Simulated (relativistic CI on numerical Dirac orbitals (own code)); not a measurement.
Th63+: sensitivity of the levels to the model

Base calculation: Dirac-Coulomb-Breit CI, KLI orbitals optimised for each configuration, QED by a radiative potential, unscaled Slater integrals.

Configurations in the expansion (outside the closed core [Ne]): 3s2 3p6 3d9, 3s2 3p5 3d10, 3s 3p6 3d10, 3s2 3p6 3d8 4s, 3s2 3p6 3d8 4p, 3s2 3p4 3d10 4s, 3s2 3p6 3d8 4d, 3s2 3p5 3d9 4s, 3s2 3p4 3d10 4p, 3s2 3p6 3d8 4f, 3s2 3p4 3d10 4d, 3s2 3p5 3d9 4p, 3s 3p5 3d10 4s, 3s2 3p6 3d7 4s2, 3s 3p5 3d10 4p, 3s2 3p5 3d9 4d. Levels of other configurations are missing.

Variants: (1) Breit term removed; (2) non-relativistic limit. Shifts of the energy above 3s2 3p6 3d9 2D_5/2, in eV, for the lowest level and the first level of each name with at least 55 % of one term (blank where a level changes its place among those of its configuration and J or its character, or is not in the variant):

```tsv
Level	Base	Δ(1)	Δ(2)
3s2 3p6 3d9 2D_5/2	0.00	0.00	0.00
3s2 3p6 3d9 2D_3/2	170.94	+2.97	-170.94
3s2 3p5 3d10 2P°_3/2	672.20	+5.10	-203.86
3s2 3p5 3d10 2P°_1/2	1502.98	+13.39	-1034.64
3s 3p6 3d10 2S_1/2	1835.92	+5.57	-1104.53
3s2 3p6 3d8 4s 4F_9/2	2614.11	+2.34	+441.87
3s2 3p6 3d8 4s 2F_7/2	2618.22	+2.10	
3s2 3p6 3d8 4s 4F_7/2	2784.33	+4.96	
3s2 3p6 3d8 4s 4F_5/2	2785.51	+4.71	
3s2 3p6 3d8 4p 2P°_1/2	2790.70	-3.51	
3s2 3p6 3d8 4s 2G_9/2	2802.84	+6.36	+278.79
3s2 3p6 3d8 4s 2G_7/2	2803.92	+6.04	+277.71
3s2 3p6 3d8 4s 2P_1/2	2806.92	+3.03	+271.84
3s2 3p6 3d8 4p 2H°_9/2	2938.81	+3.90	
3s2 3p6 3d8 4s 4F_3/2	2962.28	+7.67	
3s2 3p6 3d8 4p 4G°_11/2	3047.80	+2.93	+117.39
3s2 3p6 3d8 4p 4F°_9/2	3051.98	+2.59	
3s2 3p6 3d8 4p 4G°_9/2	3218.11	+5.49	
3s2 3p6 3d8 4p 4F°_7/2	3220.44	+5.18	
3s2 3p6 3d8 4p 2H°_11/2	3234.60	+6.99	-46.27
```

At this charge energies of transitions that change n are usually good to better than 1 %, and those within a shell (Δn = 0) to a few per cent.

Ionisation energy from the two ground configurations alone: base 7130.28 eV; Breit term removed 7137.29 eV. The NIST ASD value (theoretical) is 7130 eV.

LS names give the leading component of a level, which can be under half, so a name can repeat, a term be missing and a line seem to break the LS rules.

Time and hardware: 3 timed runs behind this took 0.61 to 1.1 s of wall time each, on one thread (processor not recorded).
